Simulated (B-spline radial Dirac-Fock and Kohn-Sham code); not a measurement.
How core holes in Es decay

System: neutral einsteinium, [Rn] 5f11 7s1 7p1 (an excited configuration).

Input of the calculation (task.json; shells as n, l, electrons):

```json
{"items": [{
  "Z": 99,
  "q": 0,
  "cfg": [[1, 0, 2], [2, 0, 2], [2, 1, 6], [3, 0, 2], [3, 1, 6], [3, 2, 10], [4, 0, 2], [4, 1, 6], [4, 2, 10], [4, 3, 14], [5, 0, 2], [5, 1, 6], [5, 2, 10], [5, 3, 11], [6, 0, 2], [6, 1, 6], [7, 0, 1], [7, 1, 1]],
  "A": 252,
  "rrms": 5.8505,
  "do": ["binding", "quiet", "decay"],
  "holes": ["K", "L1", "L2", "L3", "M1", "M2", "M3", "M4", "M5", "N1", "N2", "N3", "N4", "N5", "N6", "N7"]
}]}
```

Command: `python xray_run.py task.json out`

Calculated with a radial finite-basis atomic code, using independent-particle radiative and Coulomb Auger rates from relativistic LDA hole-state orbitals, with Dirac-Fock energies.

Partial widths are in eV. Coster-Kronig decay leaves a hole in the same principal shell; its rates are the weakest part of the model, often 1.5 to 2.5 times too large and more for N holes. Holes without an open Auger channel, or with an unreliable SCF state, are not listed.

| hole | radiative | Auger | Coster-Kronig | total | fluorescence yield | lifetime (fs) |
| --- | --- | --- | --- | --- | --- | --- |
| 1s | 122 | 2.36 | 0 | 124 | 0.981 | 0.00531 |
| 2s | 3.59 | 2.35 | 11.4 | 17.3 | 0.207 | 0.0380 |
| 2p1/2 | 6.11 | 3.15 | 2.70 | 12.0 | 0.511 | 0.0550 |
| 2p3/2 | 5.04 | 4.98 | 0 | 10.0 | 0.503 | 0.0657 |
| 3s | 0.183 | 1.83 | 18.4 | 20.4 | 0.00899 | 0.0323 |
| 3p1/2 | 0.193 | 1.92 | 14.5 | 16.6 | 0.0116 | 0.0397 |
| 3p3/2 | 0.218 | 2.86 | 8.88 | 12.0 | 0.0182 | 0.0550 |
| 3d3/2 | 0.299 | 3.96 | 0.436 | 4.70 | 0.0636 | 0.140 |
| 3d5/2 | 0.273 | 4.27 | 0 | 4.55 | 0.0601 | 0.145 |
| 4s | 0.0123 | 0.583 | 15.2 | 15.8 | 0.000781 | 0.0418 |
| 4p1/2 | 0.0148 | 0.624 | 11.8 | 12.4 | 0.00119 | 0.0530 |
| 4p3/2 | 0.00999 | 0.719 | 8.93 | 9.66 | 0.00103 | 0.0681 |
| 4d3/2 | 0.00696 | 0.858 | 6.05 | 6.92 | 0.00101 | 0.0952 |
| 4d5/2 | 0.00537 | 0.982 | 5.74 | 6.73 | 0.000799 | 0.0979 |
